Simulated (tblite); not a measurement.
Compound: C5H13B2Cl2N.
Numbering: `[CH3:1][C@@H:2]1[C@@H:3]([B:4]([Cl:5])[Cl:6])[BH2-:7][N+:8]1([CH3:9])[CH3:10]` (hydrogens: H11, H12, H13 on C1; H14 on C2; H15 on C3; H16, H17 on B7; H18, H19, H20 on C9; H21, H22, H23 on C10)

Computed with GFN2-xTB (tblite), gas phase: L-BFGS steps from a force-field or distance-geometry start until the largest atomic force falls under 0.01 eV/Å.

Step 51: E = -868.2313 eV
```
atom  x, y, z in Å  |  force x, y, z in eV/Å
C1      0.3638    1.3955   -1.4061   -0.014   0.012  -0.020
C2      0.3865    0.5717   -0.1305   -0.024  -0.003  -0.008
C3      1.3474   -0.6115   -0.0784    0.010   0.005   0.001
B4      2.7710   -0.3783    0.4467    0.033   0.005   0.023
Cl5     4.0582   -1.4878    0.1235    0.004  -0.022   0.017
Cl6     3.1563    1.0073    1.4284    0.003  -0.038   0.019
B7      0.1841   -1.2713    0.9502   -0.008   0.013  -0.013
N8     -0.8430   -0.1771    0.2608   -0.011  -0.030   0.028
C9     -1.6262   -0.7293   -0.8546    0.010   0.012  -0.006
C10    -1.7232    0.5649    1.1552   -0.027  -0.015   0.039
H11     1.2475    2.0288   -1.4085    0.005   0.010   0.006
H12    -0.5138    2.0371   -1.4522   -0.033   0.012  -0.008
H13     0.4079    0.7791   -2.3015   -0.019  -0.017  -0.005
H14     0.6096    1.2383    0.7068    0.002   0.013  -0.033
H15     1.3263   -1.1760   -1.0105   -0.008   0.014  -0.024
H16    -0.1457   -2.3863    0.7436    0.019   0.025  -0.019
H17     0.3383   -0.9962    2.0887   -0.006   0.017   0.005
H18    -1.5969   -1.8163   -0.8285   -0.008   0.015   0.018
H19    -2.6651   -0.4101   -0.7865   -0.003  -0.004  -0.032
H20    -1.2377   -0.3981   -1.8120    0.031  -0.027  -0.021
H21    -2.4954   -0.1028    1.5348    0.009  -0.016   0.038
H22    -1.1535    0.9438    2.0008   -0.005  -0.002   0.000
H23    -2.2014    1.4020    0.6400    0.039   0.022  -0.008
```

Step 52: E = -868.2321 eV
```
atom  x, y, z in Å  |  force x, y, z in eV/Å
C1      0.3616    1.3963   -1.4075   -0.005   0.001  -0.008
C2      0.3881    0.5726   -0.1313   -0.040  -0.003  -0.003
C3      1.3492   -0.6117   -0.0780    0.008   0.037  -0.015
B4      2.7733   -0.3797    0.4490    0.010   0.006   0.018
Cl5     4.0584   -1.4914    0.1263    0.005  -0.020   0.018
Cl6     3.1598    1.0046    1.4336   -0.004  -0.051   0.008
B7      0.1844   -1.2710    0.9499    0.011   0.032  -0.032
N8     -0.8416   -0.1767    0.2599   -0.015  -0.032   0.046
C9     -1.6269   -0.7284   -0.8542    0.017   0.012  -0.010
C10    -1.7224    0.5634    1.1551   -0.037  -0.006   0.045
H11     1.2453    2.0299   -1.4111   -0.006   0.014   0.001
H12    -0.5179    2.0366   -1.4524   -0.010   0.001  -0.004
H13     0.4049    0.7790   -2.3023   -0.019  -0.011  -0.004
H14     0.6108    1.2403    0.7056    0.000   0.003  -0.039
H15     1.3274   -1.1740   -1.0119    0.001   0.013  -0.006
H16    -0.1426   -2.3859    0.7434    0.007   0.010  -0.021
H17     0.3382   -0.9936    2.0870   -0.004   0.014   0.023
H18    -1.6004   -1.8151   -0.8262   -0.008   0.000   0.020
H19    -2.6650   -0.4068   -0.7874   -0.005   0.000  -0.027
H20    -1.2381   -0.4003   -1.8122    0.040  -0.023  -0.033
H21    -2.4950   -0.1053    1.5329    0.019  -0.013   0.039
H22    -1.1552    0.9440    2.0015    0.002  -0.013  -0.002
H23    -2.2011    1.4003    0.6403    0.034   0.029  -0.015
```

Step 53: E = -868.2331 eV
```
atom  x, y, z in Å  |  force x, y, z in eV/Å
C1      0.3585    1.3982   -1.4098    0.000  -0.015   0.009
C2      0.3900    0.5736   -0.1331   -0.049   0.000   0.001
C3      1.3513   -0.6118   -0.0788    0.001   0.070  -0.036
B4      2.7758   -0.3823    0.4522   -0.026   0.003   0.003
Cl5     4.0587   -1.4969    0.1324    0.005  -0.018   0.017
Cl6     3.1615    0.9995    1.4412   -0.007  -0.055   0.003
B7      0.1849   -1.2698    0.9486    0.036   0.047  -0.039
N8     -0.8398   -0.1764    0.2588   -0.020  -0.017   0.049
C9     -1.6273   -0.7269   -0.8542    0.019   0.006  -0.011
C10    -1.7214    0.5609    1.1556   -0.035   0.010   0.037
H11     1.2417    2.0332   -1.4146   -0.025   0.010  -0.005
H12    -0.5241    2.0357   -1.4523    0.021  -0.013  -0.002
H13     0.4011    0.7798   -2.3041   -0.017  -0.001  -0.002
H14     0.6134    1.2426    0.7028   -0.007  -0.005  -0.038
H15     1.3278   -1.1715   -1.0149    0.016   0.012   0.017
H16    -0.1388   -2.3853    0.7443   -0.006  -0.004  -0.024
H17     0.3380   -0.9881    2.0843    0.000   0.005   0.037
H18    -1.6053   -1.8131   -0.8218   -0.009  -0.017   0.015
H19    -2.6644   -0.4015   -0.7895   -0.001   0.007  -0.025
H20    -1.2369   -0.4044   -1.8132    0.045  -0.022  -0.035
H21    -2.4926   -0.1101    1.5324    0.022  -0.006   0.041
H22    -1.1559    0.9438    2.0020    0.011  -0.023   0.003
H23    -2.2010    1.3979    0.6418    0.024   0.027  -0.018
```

Question: Estimate the geometry and energy of step 54. (The exact step hangs on the optimiser's Hessian estimate; all steps are aligned on step 53, rigid shifts and turns removed.)

Answer: E = -868.2343 eV, largest force 0.101 eV/Å
```
atom  x, y, z in Å  |  force x, y, z in eV/Å
C1      0.3549    1.4007   -1.4125    0.000  -0.028   0.022
C2      0.3916    0.5750   -0.1357   -0.048   0.008   0.003
C3      1.3535   -0.6111   -0.0814   -0.008   0.088  -0.049
B4      2.7776   -0.3862    0.4559   -0.060  -0.002  -0.018
Cl5     4.0592   -1.5040    0.1412   -0.001  -0.015   0.016
Cl6     3.1604    0.9915    1.4505   -0.004  -0.050   0.005
B7      0.1859   -1.2673    0.9465    0.057   0.046  -0.026
N8     -0.8379   -0.1762    0.2578   -0.021   0.012   0.033
C9     -1.6271   -0.7251   -0.8548    0.018  -0.007  -0.009
C10    -1.7203    0.5579    1.1570   -0.019   0.025   0.017
H11     1.2365    2.0387   -1.4188   -0.045   0.001  -0.010
H12    -0.5315    2.0343   -1.4520    0.046  -0.021  -0.002
H13     0.3965    0.7815   -2.3066   -0.012   0.010  -0.002
H14     0.6174    1.2452    0.6982   -0.018  -0.008  -0.024
H15     1.3276   -1.1686   -1.0192    0.032   0.008   0.035
H16    -0.1345   -2.3840    0.7464   -0.016  -0.010  -0.028
H17     0.3376   -0.9801    2.0812    0.009  -0.008   0.040
H18    -1.6110   -1.8110   -0.8156   -0.012  -0.029   0.006
H19    -2.6633   -0.3950   -0.7931    0.011   0.015  -0.027
H20    -1.2335   -0.4103   -1.8153    0.042  -0.024  -0.020
H21    -2.4881   -0.1167    1.5339    0.017   0.002   0.040
H22    -1.1553    0.9431    2.0022    0.022  -0.030   0.016
H23    -2.2009    1.3949    0.6443    0.009   0.019  -0.017
```

The energy changes by -0.0012 eV. The first-order estimate −F·Δx gives -0.0016 eV and the mean of the old and new forces, exact on a quadratic surface, -0.0012 eV. The step makes an angle of 75° with the force vector and moves no atom by more than 0.012 Å.

The cost below is that of the whole relaxation. The run took 1.6 s on Arm Neoverse V1, one thread, no GPU, shared host with 32 logical CPUs at a one-minute load of 32.
